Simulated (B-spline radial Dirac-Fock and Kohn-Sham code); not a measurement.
## X-ray scattering factor of Ti⁴⁺

System: Ti⁴⁺, configuration 1s2 2s2 2p6 3s2 3p6, inside a Watson sphere of charge -4 and radius 1.8 Å (a model of the Madelung potential; inside it an electron's potential energy is raised by 32.0 eV).

The run's input, task.json:

```json
{"items": [{
  "Z": 22,
  "q": 4,
  "cfg": [[1, 0, 2], [2, 0, 2], [2, 1, 6], [3, 0, 2], [3, 1, 6]],
  "A": 48,
  "rrms": 3.5921,
  "watson": [-4, 1.8],
  "do": ["scatter"],
  "s": [0.0, 0.05, 0.1, 0.15, 0.2, 0.25, 0.3, 0.35, 0.4, 0.45, 0.5, 0.6, 0.7, 0.8, 0.9, 1.0, 1.1, 1.2, 1.4, 1.6, 1.8, 2.0, 2.5, 3.0, 3.5, 4.0, 5.0, 6.0],
  "pz": [0, 0.1, 0.2, 0.3, 0.4, 0.5, 0.6, 0.8, 1.0, 1.2, 1.4, 1.6, 1.8, 2.0, 2.5, 3.0, 4.0, 5.0, 7.0, 10.0, 15.0, 20.0, 30.0, 40.0, 60.0, 100.0],
  "hv_scatter": [5000, 8047.8, 20000, 30000, 50000, 100000, 200000, 1000000]
}]}
```

Command: `python xray_run.py task.json out`

Model: relativistic Hartree-Fock (Dirac-Fock) wave functions, averaged over the configuration. Program: a radial B-spline solver. f₀ is the Fourier transform of the spherical electron density, S the Waller-Hartree incoherent function, and s = sin θ/λ.

| s (Å⁻¹) | f₀ | S |
| --- | --- | --- |
| 0 | 18.000 | 0.000 |
| 0.05 | 17.809 | 0.220 |
| 0.1 | 17.259 | 0.835 |
| 0.15 | 16.411 | 1.734 |
| 0.2 | 15.355 | 2.780 |
| 0.25 | 14.187 | 3.858 |
| 0.3 | 13.000 | 4.892 |
| 0.35 | 11.868 | 5.845 |
| 0.4 | 10.841 | 6.707 |
| 0.45 | 9.944 | 7.477 |
| 0.5 | 9.185 | 8.162 |
| 0.6 | 8.037 | 9.301 |
| 0.7 | 7.257 | 10.191 |
| 0.8 | 6.687 | 10.914 |
| 0.9 | 6.212 | 11.537 |
| 1 | 5.769 | 12.101 |
| 1.1 | 5.333 | 12.622 |
| 1.2 | 4.898 | 13.104 |
| 1.4 | 4.066 | 13.944 |
| 1.6 | 3.339 | 14.620 |
| 1.8 | 2.752 | 15.149 |
| 2 | 2.303 | 15.558 |
| 2.5 | 1.640 | 16.238 |
| 3 | 1.339 | 16.665 |
| 3.5 | 1.170 | 16.978 |
| 4 | 1.043 | 17.224 |
| 5 | 0.820 | 17.567 |
| 6 | 0.627 | 17.765 |

f₀ starts at the number of electrons, 18, and has fallen to half at s ≈ 0.52 Å⁻¹. The sum of ⟨r²⟩ over the electrons is 10.46 bohr².

Values without a named source are computed, but for edge energies of neutral atoms, which are taken from tables.
